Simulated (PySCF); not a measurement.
Series: germanium hydride cages (EH)n. Gas-phase values, no solvent. Each species was relaxed from one start; no search for lower structures was made at this level. Strings in code marks are SMILES.

The LUMO from two functionals at the same geometries (PBE-D3(BJ)/def2-SVP), both in PySCF: PBE-D3(BJ)/def2-SVP and ωB97X-D3(BJ)/def2-SVP. 

```csv
species,PBE-D3(BJ)/def2-SVP (eV),ωB97X-D3(BJ)/def2-SVP (eV)
[3]prismane cage Ge6H6 `[GeH]12[GeH]3[GeH]1[GeH]1[GeH]2[GeH]31`,-1.97,0.70
[4]prismane cage Ge8H8 `[GeH]12[GeH]3[GeH]4[GeH]1[GeH]1[GeH]2[GeH]3[GeH]41`,-2.14,0.42
[5]prismane cage Ge10H10 `[GeH]12[GeH]3[GeH]4[GeH]1[GeH]1[GeH]2[GeH]2[GeH]3[GeH]4[GeH]12`,-2.26,0.25
```

Over these rows, drawn at random from the members with no instability flagged (it was tested for open shells, ions and some series alone), PBE minus ωB97X-D3(BJ): mean -2.58 eV, from -2.67 eV to -2.51 eV.
